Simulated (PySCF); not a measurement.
BCl2, SMILES Cl[B-]Cl (connectivity only; charge and spin as stated), charge -1, multiplicity 1. Heavy atoms are numbered as in [B-:1]([Cl:2])[Cl:3].

Coordinates come from a PBE0-D3(BJ)/def2-TZVPD optimisation.

Calculation: PBE/def2-TZVPD in PySCF.

Mulliken values depend strongly on the basis, most of all with diffuse functions as here. ESP charges are fitted to the potential on shells at 1.4 to 2.0 van der Waals radii. Atomic charges (e), one atom of each kind:

```tsv
atom	IAO	meta-Löwdin	Mulliken	ESP fit
B1	-0.50	…	-0.61	-0.63
Cl2	-0.25	…	-0.19	-0.18
```

Problem. Fill in the missing entries. (An estimate is asked for; the answer gives what the named calculation found.)

Solution. 
- B1, meta-Löwdin: -0.47
- Cl2, meta-Löwdin: -0.26
